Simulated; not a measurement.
Species: C₂HCl₂F₂, charge 0, multiplicity 2. SMILES: F[C](F)C(Cl)Cl
Geometry from a B3LYP-D3(BJ)/def2-TZVP optimisation:
```xyz
7

C     -1.1571     0.0666    -0.3312
F     -1.7710    -0.8928    -1.0133
F     -1.6445     0.1743     0.8906
C      0.3170     0.1063    -0.4927
Cl     1.1054    -1.3186     0.3148
Cl     0.9658     1.6362     0.1317
H      0.5688     0.0311    -1.5443
```
Charge 0, spin multiplicity 2.

Quantity: size of the dipole moment, in D. Conventions: open shells spin-unrestricted; no dispersion term unless named; no spin-orbit coupling; non-relativistic; 6-311+G** with 5d, 6d on Na to Ar; LANL2DZ with its own core potentials from Na on; 6-31G* and kin with 6d, 5d where marked. Ab initio and DFT rows: single points at B3LYP-D3(BJ) geometries.

```csv
level,program,size of the dipole moment (D)
B3LYP/STO-3G,unnamed code,2.02
B3LYP/3-21G,unnamed code,1.64
B3LYP/LANL2DZ,unnamed code,1.70
B3LYP/6-31G,unnamed code,1.71
B3LYP/6-31G*,unnamed code,1.47
B3LYP/6-31+G*,unnamed code,1.49
B3LYP/6-31G**,unnamed code,1.46
B3LYP/def2-SVP,unnamed code,1.32
B3LYP/cc-pVDZ,unnamed code,1.33
B3LYP/6-311+G**,unnamed code,1.46
```

No value to compare with is used here. The 10 habitual levels span 1.32 (B3LYP/def2-SVP) to 2.02 D (B3LYP/STO-3G).

The sets are all those run for this method; left out are runs that failed, that the program found above a lower state of the same kind, or whose <S^2> lies over 0.5 above the pure value.
